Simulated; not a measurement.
The same molecule with X = O, S, Se, Te. PBE0-D4/def2-TZVP geometries, multiplicity 1.

Elements past krypton have def2 core potentials. Scalar relativity is left out up to krypton.

| X | molecule | mean X–C bond length / Å | mean X–Si bond length / Å | HOMO–LUMO gap (PBE/def2-TZVPP) / eV | HOMO–LUMO gap (B3LYP/def2-TZVPP) / eV | LUMO energy (PBE0/def2-TZVPP) / eV |
| --- | --- | --- | --- | --- | --- | --- |
| O | `FC1O[SiH2]1` | 1.418 | 1.680 | 4.60 | 6.30 | -0.90 |
| Se | `FC1[SiH2][Se]1` | 2.010 | 2.230 | 4.31 | 5.79 | -0.85 |
| Te | `FC1[SiH2][Te]1` | 2.233 | 2.434 | 3.37 | 4.73 | -1.35 |

Give the row for X = S, `FC1[SiH2]S1`. (Estimate.)

The calculation gave: 
| X | molecule | mean X–C bond length / Å | mean X–Si bond length / Å | HOMO–LUMO gap (PBE/def2-TZVPP) / eV | HOMO–LUMO gap (B3LYP/def2-TZVPP) / eV | LUMO energy (PBE0/def2-TZVPP) / eV |
| --- | --- | --- | --- | --- | --- | --- |
| S | `FC1[SiH2]S1` | 1.839 | 2.095 | 4.78 | 6.35 | -0.71 |

From O to Te the mean X–C bond length rises at each step, by 0.815 Å in all; the mean X–Si bond length rises at each step, by 0.754 Å in all; the HOMO–LUMO gap (PBE/def2-TZVPP) isn't monotonic: highest at S, lowest at Te; the HOMO–LUMO gap (B3LYP/def2-TZVPP) isn't monotonic: highest at S, lowest at Te; the LUMO energy (PBE0/def2-TZVPP) isn't monotonic: highest at S, lowest at Te. Bonds lengthen as the atom grows down the group.

B3LYP here is the variant with VWN-RPA as its local correlation; programs differ in this.

Spin–orbit coupling is left out; it splits and shifts lone-pair levels of the heavy atoms by tenths of an eV.

Positive LUMOs are unbound, so they and the gaps depend on the basis.

Wall-clock times of runs on species here (7 atoms): PBE0-D4/def2-TZVPP single point (4 runs), 2.2 to 3.9 s each; PBE0-D4/def2-TZVP relaxation (4 runs), 21 to 37 s each; PBE0-D4/def2-TZVP vibrational analysis (4 runs), 78 s to 2.4 min each. They ran on 2 threads of AMD EPYC 7B13 or Arm Neoverse V1. The hosts were shared, so the times are rough. The program was a development build.
